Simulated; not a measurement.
Name a neutral molecule of C, S, Si and H with LUMO energy (PBE0/def2-TZVPP) between -0.85 and -0.55 eV and HOMO–LUMO gap (B3LYP/def2-TZVPP) between 5.80 and 6.10 eV (PBE0-D4/def2-TZVP geometry).

`[SiH3]C1([SiH3])[SiH2]S1` (-0.75 eV, 5.82 eV); `C#CC1[SiH2]S1` (-0.69 eV, 6.01 eV); `[SiH3]C1[SiH2]S1` (-0.57 eV, 5.99 eV); `C1[SiH2][SiH2]S1` (-0.59 eV, 5.85 eV); `[SiH3]C#CS[SiH3]` (-0.71 eV, 5.90 eV); `SC1[SiH2]S1` (-0.65 eV, 5.86 eV). Other molecules can fit too; these were computed, each in one conformer that needn't be the lowest.

B3LYP here is the variant with VWN-RPA as its local correlation; programs differ in this.

Wall-clock times of runs on species here: PBE0-D4/def2-TZVP vibrational analysis (4 runs), 79 s to 3.8 min each. They ran on 2 threads of various AMD EPYC, Arm Neoverse and Intel Xeon processors. Shared hosts; development build.
